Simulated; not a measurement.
Species: Mc. Configuration: [Rn] 5f14 6d10 7s2 7p(up 3, down 0) (a chosen configuration; the ground configuration is not known). All-electron calculation, scalar-relativistic Kohn-Sham, PBE, spin-polarised, spherical densities, finite nucleus; Fermi nuclear charge, rms radius 6.1 fm (estimated from 0.836 A^(1/3) + 0.57 fm). Program: a radial shooting solver on a logarithmic mesh with Libxc functionals.

Unscreened Slater integrals over Kohn-Sham orbitals (hartree). They are taken over the spin-up orbitals.

integral      value
F0(7p,7p)   0.27966
F2(7p,7p)   0.15023
F0(7p,7s)   0.32854
G1(7p,7s)   0.15306
F0(7p,6d)   0.34649
F2(7p,6d)   0.11228
G1(7p,6d)  0.048536
G3(7p,6d)  0.038580
F0(7p,6p)   0.35670
F2(7p,6p)  0.078598
G0(7p,6p)  0.011137
G2(7p,6p)  0.015550
F0(7s,7s)   0.43513
F0(7s,6d)   0.49303
G2(7s,6d)   0.16530
F0(7s,6p)   0.52606
G1(7s,6p)  0.063696
F0(6d,6d)   0.61088
F2(6d,6d)   0.32643
F4(6d,6d)   0.22015
F0(6d,6p)   0.69315
F2(6d,6p)   0.34644
G1(6d,6p)   0.39295
G3(6d,6p)   0.24891
F0(6p,6p)   0.83402
F2(6p,6p)   0.45767

Derived for the open shells (J is the average intra-shell exchange parameter used in DFT+U). 7p: J = F2/5 = 0.03005 hartree.

The run behind this took 0.5 s of wall time on one thread (processor not recorded).
